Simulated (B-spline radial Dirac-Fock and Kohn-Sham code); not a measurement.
# X-ray lines that fill the 2s vacancy in Cf⁴⁺

System: Cf⁴⁺, [Rn] 5f8, inside a Watson sphere of charge -4 and radius 2.7 Å (a model of the Madelung potential; inside it an electron's potential energy is raised by 21.3 eV).

The computed values come from a radial finite-basis atomic code: a relativistic independent-particle model: LDA orbitals of the hole state, radiative multipoles to third order, Auger rates from the Coulomb interaction with a continuum orbital, Dirac-Fock energies.

```
 line  multipole  energy (eV)  rate (s⁻¹)  share (%)
L1-L3         E1       6113.9    4.05e+14       7.81
  Lβ4         E1      19664.6    1.86e+15       35.9
  Lβ3         E1      20892.8    1.36e+15       26.2
L1-M4         E2      21532.9    9.84e+13       1.90
L1-M5         E2      21769.7    1.46e+14       2.82
  Lγ2         E1      24389.1    5.11e+14       9.86
  Lγ3         E1      24722.2    4.45e+14       8.58
L1-N4         E2      25023.2    1.74e+13      0.335
L1-N5         E2      25083.0    2.81e+13      0.542
L1-O2         E1      25677.5    1.34e+14       2.58
  Lγ4         E1      25761.0    1.19e+14       2.30
L1-O4         E2      25880.2    3.50e+12     0.0675
L1-O5         E2      25892.8    5.72e+12      0.110
L1-P2         E1      25992.3    2.57e+13      0.495
L1-P3         E1      26007.9    2.17e+13      0.419
```

The listed lines hold 100.0 % of the radiative rate. The radiative width is 3.41 eV in the length form and 3.44 eV in the velocity form; the two differ because the transition energies are not eigenvalue differences of the potential that gave the orbitals.
